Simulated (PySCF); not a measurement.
Isomers of C2H9NO2Si2. Level of theory: PBE0-D3(BJ)/def2-SVP geometry optimisation, gas phase (PySCF 2.14.0). One conformer each; no zero-point energy, no entropy. No frequencies were run at this level. Point groups hold within 0.08 Å.

**Question.** Order them by energy at this level, lowest first, and give relative energies in kJ/mol.
A. `[SiH3:1][NH:2][SiH:3]1[O:4][CH2:5][CH2:6][O:7]1` with Si1–N2–Si3–O4 -27°, N2–Si3–O4–C5 132°, Si3–O4–C5–C6 -25°, O4–C5–C6–O7 33°, C5–C6–O7–Si3 -26°
B. `[CH3:1][O:2][C:3](=[O:4])[SiH2:5][SiH2:6][NH2:7]` with C1–O2–C3–O4 0°, O2–C3–Si5–Si6 -101°, C3–Si5–Si6–N7 -170°, Si5–Si6–N7–H -165° and 56°
C. `[CH3:1][C:2](=[O:3])[O:4][SiH2:5][NH:6][SiH3:7]` with C1–C2–O4–Si5 179°, C2–O4–Si5–N6 -179°, O4–Si5–N6–Si7 83°
D. `[CH3:1][C:2](=[O:3])[NH:4][SiH2:5][O:6][SiH3:7]` with C1–C2–N4–Si5 -179°, C2–N4–Si5–O6 179°, N4–Si5–O6–Si7 172°

**Answer.** D (0.0), A (15.4), C (45.8), B (261.4).

As drawn, the lowest has a C(=O)–N unit and an Si–O bond, which the highest lacks; the highest has a C(=O)–O unit, an Si–Si bond and an Si–C bond, which the lowest lacks.

```csv
SMILES,E (Eh),E rel (kJ/mol),dipole (D),point group,"A, B, C (MHz)"
CC(=O)N[SiH2]O[SiH3],-864.98273,0.0,3.13,near Cs,"6506, 668.8, 617.9"
[SiH3]N[SiH]1OCCO1,-864.97688,15.4,0.18,C1,"3228, 1231, 1139"
CC(=O)O[SiH2]N[SiH3],-864.96529,45.8,2.31,C1,"4413, 764.0, 693.8"
COC(=O)[SiH2][SiH2]N,-864.88315,261.4,1.50,C1,"4174, 731.0, 720.3"
```

**Question.** How do the relative energies change in single points at PBE0/pcSseg-1 (no added dispersion term) on the same geometries?

**Answer.** 
```tsv
SMILES	PBE0-D3(BJ)/def2-SVP (kJ/mol)	PBE0/pcSseg-1 (kJ/mol)	shift
CC(=O)N[SiH2]O[SiH3]	0.0	0.0	0.0
[SiH3]N[SiH]1OCCO1	15.4	21.3	+5.9
CC(=O)O[SiH2]N[SiH3]	45.8	47.5	+1.7
COC(=O)[SiH2][SiH2]N	261.4	255.7	-5.7
```

Each column counts from its own lowest isomer. The order is unchanged; the largest shift is 5.9 kJ/mol.

Wall times with 16 atoms in the input: PBE0/pcSseg-1 NMR shielding (4 runs), 31 to 83 s each; PBE0-D3(BJ)/def2-SVP geometry optimisation (4 runs), 2.8 to 9.6 min each. They ran on one thread of various AMD EPYC, Arm Neoverse and Intel Xeon processors. The times give a sense of scale, and aren't a controlled comparison. The hosts were shared with other jobs.
